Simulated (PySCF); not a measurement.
Species: pivaloyl fluoride, C5H9FO.
Numbering: `[CH3:1][C:2]([CH3:3])([CH3:4])[C:5](=[O:6])[F:7]` (hydrogens: H8, H9, H10 on C1; H11, H12, H13 on C3; H14, H15, H16 on C4)

The calculation used PBE0-D3(BJ)/def2-TZVP geometry optimisation, gas phase (PySCF).

(1) What internal coordinates does the optimisation give?

Results:

(1) 
```tsv
bond	length (Å)
C1–C2	1.522
C2–C3, C2–C4	1.531
C2–C5	1.509
C5=O6	1.180
C5–F7	1.354
C1–H8 and 8 like bonds	1.092
```

Bonds in one row agree within 0.01 Å and their mean is given. A selection of angles:
```tsv
angle	degrees
C2–C1–H8	111.2
C2–C1–H9	109.5
H8–C1–H9	108.5
H8–C1–H10	107.8
C1–C2–C3	110.5
C1–C2–C4	110.5
C1–C2–C5	108.8
C2–C5–O6	129.1
C2–C5–F7	111.4
O6–C5–F7	119.5
```

Dihedral angles: C1–C2–C5–O6 0° (synperiplanar).

The 4 C–C bonds span 1.509 Å (C2–C5, drawn single) to 1.532 Å (C2–C3, drawn single), a spread of 0.023 Å. Of the pairs four or more bonds apart, F7···H15 is among the closest relative to their van der Waals radii: 2.55 Å, 96 % of the sum of Bondi's values.

Point group: Cs (tolerance 0.08 Å). No frequency check.

Cost: the PBE0-D3(BJ)/def2-TZVP geometry optimisation behind this (16 atoms in its input) took 3.8 min on one thread of AMD EPYC 9R45, with a peak memory of 1.5 GiB. The host was shared with other jobs, which can slow a run.
